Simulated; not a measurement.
PBE-D3(BJ) against CCSD(T) for AsH2, multiplicity 2. Each level is taken at its own relaxed geometries (where no basis is named, def2-TZVP; correlated levels with the program's default frozen cores; DFT functionals carry a dispersion term only where D3 is named; B3LYP without a tag has the VWN-RPA local term).

The structure compared is the lowest at CCSD(T) among those that both levels reach and that pass the checks made (modes over 15 cm⁻¹, clear bonding, no singlet with degenerate open orbitals and, where defined, T1 under 0.022 for singlets or 0.03 for open shells and <S²> within 0.1 of the pure value). Its geometry at CCSD(T):

```xyz
3

As     0.0000     0.0000    -0.7113
H      1.0887     0.0000     0.3556
H     -1.0887     0.0000     0.3556
```
Charge 0, spin multiplicity 2.

```csv
quantity,B3LYP/6-31G*,HF/6-31G*,HF,PBE-D3(BJ),B3LYP (VWN5)-D3(BJ),CCSD(T)
mean As–H bond (Å),1.540,1.518,1.515,(withheld),1.531,1.524
highest mode (cm⁻¹),2169,2329,2308,(withheld),2167,2221
harmonic zero-point energy (kcal/mol),7.63,8.24,8.16,(withheld),7.62,7.80
```

Problem. Estimate the withheld PBE-D3(BJ) values from the levels shown.

Solution. 
- mean As–H bond (Å), PBE-D3(BJ): 1.540
- highest mode (cm⁻¹), PBE-D3(BJ): 2124
- harmonic zero-point energy (kcal/mol), PBE-D3(BJ): 7.44

PBE-D3(BJ) − CCSD(T): mean As–H bond (Å) +0.016; highest mode (cm⁻¹) -96; harmonic zero-point energy (kcal/mol) -0.36.

The ab initio and DFT runs are unrestricted. Only some starts were tried; other isomers or loose complexes may lie lower. Modes are matched by rank, not by symmetry. 

CCSD(T) is a level with limits of its own, so these are differences from it and not errors. Atoms up to krypton are treated without relativity. Differences are taken before rounding.
Like structures have the same bonds, angles within 12° and torsions within 30°; open shells and d-metal species must also agree within 0.045 Å and 12 % in the top mode, and such a diatomic may not be both longer by over 0.015 Å and stiffer by over 3 % at one level, to screen out the grossest mismatches of electronic state.
Bonds are judged by distance (1.2 times the sum of covalent radii, 1.32 for bridging hydrogen, 1.5 where pieces are held stiffly; atoms across a flat four-ring of two O, N, S or halogen bridges, and doubly bridged s-block atoms, are not joined).
